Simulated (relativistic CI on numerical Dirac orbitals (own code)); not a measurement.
## One change at a time: Fr11+

Base calculation: Dirac-Coulomb-Breit CI, KLI orbitals optimised for each configuration, QED by a radiative potential, unscaled Slater integrals.

Configuration list (outside the closed core [Kr] 4d10 4f14): 5s2 5p6 5d8, 5s2 5p6 5d7 6s, 5s2 5p6 5d7 5f, 5s2 5p5 5d9, 5s2 5p6 5d7 6p, 5s2 5p6 5d7 5g, 5s2 5p6 5d6 6s 6p, 5s2 5p6 5d6 5f 6s, 5s 5p6 5d9, 5s2 5p5 5d8 5f, 5s2 5p6 5d7 6d, 5s2 5p6 5d7 7s, 5s2 5p6 5d7 7p, 5s2 5p5 5d8 5g, 5s2 5p6 5d7 6f, 5s2 5p5 5d8 6s, 5s2 5p6 5d7 7d, 5p6 5d10, 5s 5p6 5d8 5f, 5s2 5p6 5d7 8s, 5s2 5p6 5d6 5g 6p, 5s2 5p6 5d7 8p, 5s2 5p6 5d7 6g, 5s2 5p5 5d8 6p, 5p6 5d9 5f, 5s2 5p6 5d6 6s2, 5s2 5p6 5d5 5f 6s2, 5s2 5p6 5d5 6s2 6p, 5s2 5p6 5d5 5g 6s2. Double excitations out of closed p, d and f shells are left out; levels of such configurations are missing from the list, as are those of other unlisted configurations, and high levels can miss mixing partners. These lack a partner that the ground configuration has and come out too high: 5s2 5p5 5d8 5f, 5s2 5p5 5d8 5g, 5s2 5p5 5d8 6s, 5s2 5p5 5d8 6p.

Variants: (1) QED terms removed; (2) configuration mixing switched off. Shifts of the energy above 5s2 5p6 5d8 3F_4, in cm⁻¹, for the lowest level and the first level of each name with at least 55 % of one term (blank where a level changes its place among those of its configuration and J or its character, or is not in the variant):

| Level | Base | Δ(1) | Δ(2) |
| --- | --- | --- | --- |
| 5s2 5p6 5d8 3F_4 | 0 | 0 | 0 |
| 5s2 5p6 5d8 3F_3 | 41095 | -106 | -885 |
| 5s2 5p6 5d8 3P_0 | 41352 | -17 | -1240 |
| 5s2 5p6 5d8 3P_1 | 60961 | -107 | +69 |
| 5s2 5p6 5d8 1G_4 | 64460 | -102 | +511 |
| 5s2 5p6 5d8 1S_0 | 137041 | -194 | -3857 |
| 5s2 5p6 5d7 6s 5F_5 | 405963 | -1248 | -10418 |
| 5s2 5p6 5d7 6s 5F_4 | 448696 | -1336 | -10468 |
| 5s2 5p6 5d7 6s 3H_6 | 475354 | -1342 | -10443 |
| 5s2 5p6 5d7 6s 3P_0 | 478518 | -1330 | -10084 |
| 5s2 5p6 5d7 6s 3G_3 | 483836 | -1353 | -10024 |

At this charge energies of transitions that change n are usually good to better than 1 %, and those within a shell (Δn = 0) to a few per cent. Terms inside the open d or f shell come out 10 to 20 % too wide with unscaled integrals. Levels and lines within the n = 5 or 6 shells can be off by up to 10 % or somewhat more, and those that change n by about 2 %, since core polarisation is missing.

Ionisation energy from the two ground configurations alone: base 221.808 eV. The NIST ASD value (theoretical) is 222.1 eV.

LS names give the leading component of a level, which can be under half, so a name can repeat, a term be missing and a line seem to break the LS rules.

Cost: 3 timed runs behind this took 5.5 to 7 s of wall time each, on one thread of AMD EPYC 9R45 (Zen 5). The hosts were shared with other jobs.
